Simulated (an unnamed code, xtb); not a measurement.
**Two isomers of C5H6F2**

Structure a is `FC1=CC[C@H](F)C1`, a singlet and structure b is `FC1=C[C@H](F)CC1`, a singlet. Both are isolated molecules in the gas phase, relaxed with B3LYP-D3(BJ)/def2-SVP; the shapes shown needn't be the lowest conformers.

a (Å):

```yaml
atoms:
  - { symbol: C, position_ang: [-1.1340, 0.8602, -1.4469] }
  - { symbol: C, position_ang: [-1.0988, 1.6816, -0.3950] }
  - { symbol: C, position_ang: [0.0783, 1.3315, 0.4814] }
  - { symbol: C, position_ang: [0.9270, 0.3905, -0.4002] }
  - { symbol: C, position_ang: [-0.0287, -0.1549, -1.4731] }
  - { symbol: F, position_ang: [-2.0556, 0.8512, -2.4109] }
  - { symbol: F, position_ang: [1.9160, 1.1381, -1.0274] }
  - { symbol: H, position_ang: [-1.8284, 2.4635, -0.1836] }
  - { symbol: H, position_ang: [-0.2414, 0.8245, 1.4105] }
  - { symbol: H, position_ang: [0.6893, 2.1985, 0.7799] }
  - { symbol: H, position_ang: [1.4334, -0.4016, 0.1733] }
  - { symbol: H, position_ang: [-0.4066, -1.1623, -1.2222] }
  - { symbol: H, position_ang: [0.4790, -0.2222, -2.4482] }
```

b (Å):

```yaml
atoms:
  - { symbol: C, position_ang: [-0.9690, 1.0737, -1.5743] }
  - { symbol: C, position_ang: [-0.3980, 2.0694, -0.8889] }
  - { symbol: C, position_ang: [0.6056, 1.4949, 0.0674] }
  - { symbol: C, position_ang: [0.2700, -0.0094, 0.1087] }
  - { symbol: C, position_ang: [-0.5205, -0.3025, -1.1831] }
  - { symbol: F, position_ang: [-1.8566, 1.2135, -2.5552] }
  - { symbol: F, position_ang: [1.9017, 1.6886, -0.4263] }
  - { symbol: H, position_ang: [-0.5612, 3.1341, -1.0533] }
  - { symbol: H, position_ang: [0.5899, 1.9605, 1.0666] }
  - { symbol: H, position_ang: [1.1907, -0.6006, 0.2108] }
  - { symbol: H, position_ang: [-0.3623, -0.2130, 0.9862] }
  - { symbol: H, position_ang: [-1.3727, -0.9838, -1.0302] }
  - { symbol: H, position_ang: [0.1023, -0.7401, -1.9828] }
```

Task: Estimate which is lower in electronic energy at CCSD(T)/def2-SVP + ΔMP2/def2-TZVPP, and by roughly how much.

Result: Not settled: CCSD(T)/def2-SVP + ΔMP2/def2-TZVPP gives E(b) − E(a) = −0.048 eV, but this leans on the basis-set step: CCSD(T) alone gives −0.027 eV.

Level by level:

```csv
level,geometry,E(b) − E(a) (eV),departure from the last row (eV),"job, with rough time for the two"
GFN2-xTB,GFN2-xTB,+0.039,+0.087,optimisation
HF/STO-3G,GFN2-xTB,+0.008,+0.057,"single point, 0.34 s"
r2SCAN-D4/def2-SVP,GFN2-xTB,−0.057,−0.009,"single point, 2.5 s"
B3LYP-D3(BJ)/def2-SVP,B3LYP-D3(BJ)/def2-SVP,−0.036,+0.012,"optimisation, 36 s"
HF/def2-SVP,B3LYP-D3(BJ)/def2-SVP,−0.034,+0.015,part of the CCSD(T) run
MP2/def2-SVP,B3LYP-D3(BJ)/def2-SVP,−0.038,+0.010,part of the CCSD(T) run
CCSD(T)/def2-SVP,B3LYP-D3(BJ)/def2-SVP,−0.027,+0.022,single point
CCSD(T)/def2-SVP + ΔMP2/def2-TZVPP,B3LYP-D3(BJ)/def2-SVP,−0.048,,"single point, 37 s"
```

As drawn, both hold the same kinds of bond in the same numbers.

GFN2-xTB puts the two in the other order. HF/STO-3G finds them nearly level. The largest departure from CCSD(T)/def2-SVP + ΔMP2/def2-TZVPP is that of GFN2-xTB, 0.087 eV. The last row adds to CCSD(T) the change of the MP2 difference between the two basis sets, here −0.022 eV.

With thermal terms from frequencies at re-optimised GFN2-xTB minima (ideal gas, soft modes damped towards free rotors, one conformer each, 298.15 K, 1 atm): on the last row, ΔE + ΔZPE = −0.043, ΔH = −0.042, ΔG = −0.048 eV.

The correlated steps freeze 7 core orbitals. Codes used: unnamed code, xtb 6.7.1; the last row on 2 threads of Intel(R) Xeon(R) 6975P-C (Granite Rapids) on a shared host.
